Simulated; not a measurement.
(GaE)3 ring: PBE0-D4/def2-TZVP single points on relaxed structures, gas phase. Binding counts from free atoms in the multiplicity of their measured ground term, without zero-point energy. The structures are stationary points that may keep the symmetry of their start. Remarks come from the PBE and PBE0 runs and from stability tests at other levels; not every state was tested. HOMO above LUMO (over both spins in singlets and doublets, within one spin in higher multiplets; at PBE or PBE0), or a gap under 0.15 eV within one spin, warns that the state may not be the lowest or that an electron is smeared out.

```tsv
species	atoms	state	geometry	HOMO (eV)	LUMO (eV)	gap (eV)	vertical IE (eV)	vertical triplet (eV)	binding per atom (eV)	point group (within 0.1 Å)	remarks
(HGaPH)3 ring (Ga3P3H6)	12	singlet	PBE0-D4/def2-SVP	-6.80	-2.25	4.55	8.35	3.30	2.62	Cs	gap within one spin near zero at PBE or PBE0 (+1 doublet), gap within one spin near zero at PBE or PBE0 (triplet), HOMO above LUMO (triplet)
(ClGaNMe)3 ring (C3H9Cl3Ga3N3)	21	singlet	PBE-D4/def2-SVP	-7.21	-1.56	5.65	8.63	4.11	3.72	–	gap within one spin near zero at PBE or PBE0 (+1 doublet), HOMO above LUMO (+1 doublet), gap within one spin near zero at PBE or PBE0 (triplet), HOMO above LUMO (triplet)
```

Q: Estimate the rows for (ClGaO)3 ring (Ga3Cl3O3) (singlet, PBE-D4/def2-SVP geometry).

A: 
```csv
species,atoms,state,geometry,HOMO (eV),LUMO (eV),gap (eV),vertical IE (eV),vertical triplet (eV),binding per atom (eV),point group (within 0.1 Å),remarks
(ClGaO)3 ring (Ga3Cl3O3),9,singlet,PBE-D4/def2-SVP,-9.43,-2.67,6.76,10.99,5.05,3.63,D3h,"gap within one spin near zero at PBE or PBE0 (+1 doublet), HOMO above LUMO (+1 doublet), gap within one spin near zero at PBE or PBE0 (triplet), HOMO above LUMO (triplet)"
```

The gap (eV) runs from 4.55 ((HGaPH)3 ring) to 6.76 ((ClGaO)3 ring). The vertical IE (eV) runs from 8.35 ((HGaPH)3 ring) to 10.99 ((ClGaO)3 ring). The vertical triplet (eV) runs from 3.30 ((HGaPH)3 ring) to 5.05 ((ClGaO)3 ring).

Wall times, where recorded: PBE0-D4/def2-SVP single point (9 atoms), 9 s on 2 threads; PBE0-D4/def2-TZVP single point (10 runs, 9 to 21 atoms), 2.7 to 77 s each on 2 to 4 threads, plus one NVIDIA H100 GPU for 7 of the runs; PBE-D4/def2-SVP relaxation (2 runs, 9 to 21 atoms), 8.5 to 45 s each on one NVIDIA H100 GPU, with 2 threads; PBE0-D4/def2-SVP relaxation (12 atoms), 54 s on 4 threads. They ran on 2 to 4 threads of AMD EPYC 7R13 or Intel Xeon at 2.7 GHz, plus one NVIDIA H100 GPU for 9 of the runs. The times give a sense of scale, and aren't a controlled comparison. The hosts and some GPUs were shared with other jobs. The program was a development build.
